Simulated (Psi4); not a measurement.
Level of theory: SAPT0/jun-cc-pVDZ, frozen core run with Psi4.

Psi4 input:

```
molecule {
0 1
Si -0.00000317 0.00000192 -0.00000271
H -0.34736475 -0.93655876 -1.09253314
H -0.73671495 1.27044053 -0.18622550
H 1.45606244 0.26608646 -0.02242752
H -0.37197956 -0.59997015 1.30118886
--
0 1
F -3.46837780 -0.89626256 0.55622356
F -3.56979491 -0.31172653 -0.70798496
units angstrom
symmetry c1
no_reorient
no_com
}
set basis jun-cc-pvdz
set scf_type df
set freeze_core true
energy('sapt0')
```

Part of the output:

```
    SAPT Results
  --------------------------------------------------------------------------------------------------------
    Electrostatics                 -0.31148184 [mEh]      -0.19545780 [kcal/mol]      -0.81779545 [kJ/mol]
      Elst10,r                     -0.31148184 [mEh]      -0.19545780 [kcal/mol]      -0.81779545 [kJ/mol]

    Exchange                        1.10317889 [mEh]       0.69225521 [kcal/mol]       2.89639579 [kJ/mol]
      Exch10                        1.10317889 [mEh]       0.69225521 [kcal/mol]       2.89639579 [kJ/mol]
      Exch10(S^2)                   1.10273852 [mEh]       0.69197887 [kcal/mol]       2.89523957 [kJ/mol]

    Induction                      -0.05775434 [mEh]      -0.03624140 [kcal/mol]      -0.15163401 [kJ/mol]
      Ind20,r                      -0.38584508 [mEh]      -0.24212145 [kcal/mol]      -1.01303613 [kJ/mol]
      Exch-Ind20,r                  0.38808410 [mEh]       0.24352645 [kcal/mol]       1.01891466 [kJ/mol]
      delta HF,r (2)               -0.05999336 [mEh]      -0.03764640 [kcal/mol]      -0.15751254 [kJ/mol]

    Dispersion                     -0.68476937 [mEh]      -0.42969927 [kcal/mol]      -1.79786173 [kJ/mol]
      Disp20                       -0.74285321 [mEh]      -0.46614742 [kcal/mol]      -1.95036082 [kJ/mol]
      Exch-Disp20                   0.05808384 [mEh]       0.03644816 [kcal/mol]       0.15249909 [kJ/mol]
      Disp20 (SS)                  -0.37142660 [mEh]      -0.23307371 [kcal/mol]      -0.97518041 [kJ/mol]
      Disp20 (OS)                  -0.37142660 [mEh]      -0.23307371 [kcal/mol]      -0.97518041 [kJ/mol]
      Exch-Disp20 (SS)              0.03041124 [mEh]       0.01908334 [kcal/mol]       0.07984470 [kJ/mol]
      Exch-Disp20 (OS)              0.02767260 [mEh]       0.01736482 [kcal/mol]       0.07265439 [kJ/mol]

  Total HF                          0.73394272 [mEh]       0.46055601 [kcal/mol]       1.92696633 [kJ/mol]
  Total SAPT0                       0.04917335 [mEh]       0.03085674 [kcal/mol]       0.12910460 [kJ/mol]
```
